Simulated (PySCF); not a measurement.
## Ionisation energy of Es⁷⁶⁺ by level of theory

Es⁷⁶⁺ [Ar] 3d5 (6S) → Es⁷⁷⁺ [Ar] 3d4 (5D), as a difference of total energies. Computed with PySCF 2.14 in an even-tempered Gaussian basis (16 s from 26 bohr⁻², ratio 2.5; 13 p from 34 bohr⁻², ratio 2.5; 7 d from 34 bohr⁻², ratio 2.5; 4 f from 130 bohr⁻², ratio 2.7; 3 g from 190 bohr⁻², ratio 2.7), with scalar relativity by spin-free X2C-1e. Correlated levels: outer shells: [Ne] frozen; virtual orbitals above 40 to 60 times the deepest correlated orbital energy dropped. The calculations carry no spin-orbit coupling.

```csv
method,ionisation energy (eV)
UHF,10066.6
LDA,10059.0
PBE,10058.7
PBE0,10061.2
r2SCAN,10062.5
B3LYP,10060.9
MN15,10051.4
MP2 (outer shells),10066.9
SCS-MP2 (outer shells),10066.4
```

Spin-orbit coupling is strong in these open shells (close to jj coupling). The scalar numbers leave it out and a first-order estimate fails, so it can dominate the gap to the real levels.

Breit and QED terms and the two-electron picture change are absent.

For comparison: 9910 ± 110 eV (theoretical estimate listed by NIST; NIST Atomic Spectra Database, ionization energies).
